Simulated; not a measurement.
Reaction (cleavage of the Si–Al bond): `[SiH3][AlH][Cl]` + `O=C(O)O` → `O=C(O)O[SiH3]` + `[AlH2][Cl]`

Gas-phase electronic energies from the program, PBE0-D4/def2-TZVP geometries. CCSD(T)/CBS adds triple-zeta CCSD(T) − MP2 to the extrapolated MP2 energy (def2 sets, frozen cores). This one scheme is used for every species. DFT in def2-TZVPP. HSE06 is defined as in plane-wave codes. One conformer a species, not always the lowest.

Problem. Is it downhill or uphill in electronic energy at CCSD(T)/CBS, and by how much? (Estimate.)

Solution. Computed: Downhill: ΔE = -0.77 eV.

Problem. What do these levels give: HSE06-D4, ωB97M-V, BLYP, r2SCAN, HF/def2-QZVPP, CCSD/CBS(def2)? (Estimate.)

Solution. The calculation gave: HSE06-D4 -0.55, ωB97M-V -0.81, BLYP -0.68, r2SCAN -0.68, HF/def2-QZVPP -0.98, CCSD/CBS(def2) -0.79 eV.

Problem. What do rigid-rotor, harmonic-oscillator terms from PBE0-D4/def2-TZVP frequencies (298.15 K, 1 bar) make of the CCSD(T)/CBS value? (Estimate.)

Solution. The program gave: ΔZPE = -0.08 eV, ΔH = -0.86 eV, ΔS = -27 J/(mol·K), ΔG = -0.78 eV. Modes under 50 cm⁻¹ make the entropy rough.

Largest T1 diagnostic among the species: 0.014.

From BLYP to BHLYP (50 % exact exchange), in def2-TZVPP and without D4, ΔE moves by −0.16 eV. Leaving LDA and LC-ωPBE aside and taking each functional with its dispersion term where it has one, the values, not all of them listed here, spread over 0.35 eV, from BHLYP-D4 to PBE-D4. LDA lies −0.05 eV from PBE without D4. At CCSD(T), def2-SVP lies +0.10 eV from the extrapolated value and def2-TZVPP +0.01 eV.

Wall times of runs on species here (4 to 9 atoms): LC-wPBE/def2-TZVPP single point (3 runs), 0.55 to 3.6 s each; BHLYP-D4/def2-TZVPP single point (4 runs), 0.55 to 4.8 s each; wB97M-V/def2-TZVPP single point (4 runs), 1.8 to 16 s each; PBE0-D4/def2-TZVP vibrational analysis (4 runs), 2.9 s to 2.8 min each. They ran on 2 to 4 threads of Arm Neoverse V1 or Arm Neoverse V2 (where recorded). Some hosts were shared with other jobs. The program was a development build.
